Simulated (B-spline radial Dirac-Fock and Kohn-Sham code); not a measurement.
Th⁷¹⁺: scattering cross sections and density moments

System: Th⁷¹⁺, configuration [Ar] 3d1.

Calculated with a radial B-spline solver, using Dirac-Fock orbitals of the configuration average with a finite nucleus.

| Property | Result |
| --- | --- |
| Sum of ⟨r⟩ | 1.751 bohr |
| Sum of ⟨r²⟩ | 0.2431 bohr² |
| Sum of ⟨1/r⟩ | 537.62 per bohr |
| Langevin diamagnetic susceptibility | -0.193 × 10⁻⁶ cm³/mol |
| Lamb shielding (α²/3)Σ⟨1/r⟩ | 9543 ppm |

Coherent scattering is the Thomson cross section weighted by f₀², without anomalous dispersion; incoherent scattering is Klein-Nishina weighted by S. The Lamb formula is the non-relativistic shielding expression. Electron correlation is left out. A dash stands where the photon energy is too low for the impulse approximation behind that column.

```
hν (keV)  coherent (b)  incoherent (b)  incoherent per electron (b)
       1         240.0               –                            –
       2         239.6               –                            –
       5         236.5               –                            –
  8.0478         230.9               –                            –
      20         192.1               –                            –
      30         153.2               –                            –
      50         95.38           3.715                        0.196
     200         14.38           5.856                        0.308
```
